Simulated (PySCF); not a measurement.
PySCF input (M06-2X/6-31G* with LANL2DZ past Ar (5d)):

```python
from pyscf import gto, dft

mol = gto.M(
    atom='''
    K    -0.00000000   -0.00000000   -1.27568700
    Cl    0.00000000    0.00000000    1.42576800
    ''',
    basis={'default': '6-31g*', 'K': 'lanl2dz'},
    ecp={'K': 'lanl2dz'},
    charge=0,
    spin=0,
    verbose=4,
)

mf = dft.RKS(mol, xc='m062x')
mf.grids.level = 4
mf.conv_tol = 1e-9
mf.max_cycle = 100
mf.max_memory = 1500
mf.kernel()
if not mf.converged:
    mf = mf.newton()
    mf.kernel(mf.make_rdm1())
mf.dip_moment()
```

Output:

```
PySCF version 2.14.0

[INPUT] verbose = 4
[INPUT] num. atoms = 2
[INPUT] num. electrons = 26
[INPUT] charge = 0
[INPUT] spin (= nelec alpha-beta = 2S) = 0
[INPUT] symmetry False subgroup None
[INPUT] Mole.unit = angstrom
[INPUT] Symbol           X                Y                Z      unit          X                Y                Z       unit  Magmom
[INPUT]  1 K      0.000000000000   0.000000000000  -1.275687000000 AA    0.000000000000   0.000000000000  -2.410699050668 Bohr   0.0
[INPUT]  2 Cl     0.000000000000   0.000000000000   1.425768000000 AA    0.000000000000   0.000000000000   2.694311037169 Bohr   0.0

nuclear repulsion = 29.970557818198
number of shells = 13
number of NR pGTOs = 71
number of NR cGTOs = 30
basis = {'default': '6-31g*', 'K': 'lanl2dz'}
ecp = {'K': 'lanl2dz'}

******** <class 'pyscf.dft.rks.RKS'> ********
method = RKS
initial guess = minao
damping factor = 0
level_shift factor = 0
DIIS = <class 'pyscf.scf.diis.CDIIS'>
diis_start_cycle = 1
diis_space = 8
diis_damp = 0
SCF conv_tol = 1e-09
SCF conv_tol_grad = None
SCF max_cycles = 100
direct_scf = True
direct_scf_tol = 1e-13
XC library pyscf.dft.libxc version 7.1.2
    S. Lehtola, C. Steigemann, M. J. T. Oliveira, and M. A. L. Marques,  SoftwareX 7, 1–5 (2018)
XC functionals = m062x
    Y. Zhao and D. G. Truhlar,  Theor. Chem. Acc. 120, 215 (2008)
    Y. Zhao and D. G. Truhlar,  Theor. Chem. Acc. 120, 215 (2008)
radial grids:
    Treutler-Ahlrichs [JCP 102, 346 (1995); DOI:10.1063/1.469408] (M4) radial grids

becke partition: Becke, JCP 88, 2547 (1988); DOI:10.1063/1.454033
pruning grids: <function nwchem_prune>
grids dens level: 4
symmetrized grids: False
atomic radii adjust function: <function treutler_atomic_radii_adjust>
small_rho_cutoff = 0
Set gradient conv threshold to 3.16228e-05
Initial guess from minao.
tot grids = 58112
init E= -488.553050899328
  HOMO = -0.39039889096875  LUMO = -0.0260997075823424  gap/eV = 9.91309
cycle= 1 E= -488.257501510783  delta_E= 0.296  |g|= 0.392  |ddm|= 1.26
  HOMO = -0.153619469645203  LUMO = -0.0627409127319754  gap/eV = 2.47293
cycle= 2 E= -488.282946374417  delta_E= -0.0254  |g|= 0.316  |ddm|= 1.09
  HOMO = -0.253380514665541  LUMO = -0.0536819654048069  gap/eV = 5.43407
cycle= 3 E= -488.316529516775  delta_E= -0.0336  |g|= 0.0162  |ddm|= 0.469
  HOMO = -0.247371617540341  LUMO = -0.0547132917063871  gap/eV = 5.24250
cycle= 4 E= -488.316626435461  delta_E= -9.69e-05  |g|= 0.00324  |ddm|= 0.0275
  HOMO = -0.247447189660983  LUMO = -0.0549002399054461  gap/eV = 5.23947
cycle= 5 E= -488.316629429274  delta_E= -2.99e-06  |g|= 0.000384  |ddm|= 0.00309
  HOMO = -0.24742781260213  LUMO = -0.0549320913750575  gap/eV = 5.23808
cycle= 6 E= -488.316629581943  delta_E= -1.53e-07  |g|= 5.45e-05  |ddm|= 0.00124
  HOMO = -0.247420829840625  LUMO = -0.0549527351129262  gap/eV = 5.23732
cycle= 7 E= -488.316629586548  delta_E= -4.61e-09  |g|= 6.97e-06  |ddm|= 0.000261
  HOMO = -0.247423189558179  LUMO = -0.0549504887332195  gap/eV = 5.23745
cycle= 8 E= -488.316629586638  delta_E= -8.94e-11  |g|= 8.71e-07  |ddm|= 3.88e-05
  HOMO = -0.247423515877472  LUMO = -0.0549501419904945  gap/eV = 5.23747
Extra cycle  E= -488.316629586639  delta_E= -1.36e-12  |g|= 2.99e-07  |ddm|= 3.98e-06
converged SCF energy = -488.316629586639
Dipole moment(X, Y, Z, Debye): -0.00000,  0.00000, -11.59870
```

The geometry given is a B3LYP-D3(BJ)/def2-TZVP minimum.
